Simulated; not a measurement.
Input:

Input:
```yaml
crystal:
  periodic: [false, false, false]
  atoms:
    - {symbol: W, position_ang: [-0.01064966, 0.00949806, -0.01658779]}
    - {symbol: H, position_ang: [0.72290291, 1.26070871, -0.89514648]}
    - {symbol: H, position_ang: [-0.12552503, 0.57384013, 1.55475864]}
    - {symbol: H, position_ang: [0.79347029, -0.70766901, 1.23590052]}
    - {symbol: H, position_ang: [-1.57366542, -0.50194273, -0.42999176]}
    - {symbol: H, position_ang: [0.97089189, -1.32779391, -0.23802461]}
basis:
  gaussian:
    orbitals: def2-SVPD
total_charge: 1
magnetization: {spin_polarized: false}
correlation: {method: ccsd_t, electrons: outside_noble_gas}
output: {forces: true}
```

Task: Predict the final energy.

Result: -69.09048 Eh (CCSD(T)/def2-SVPD). The basis has 75 functions.

The spin state was set by rule; other spins were not relaxed.
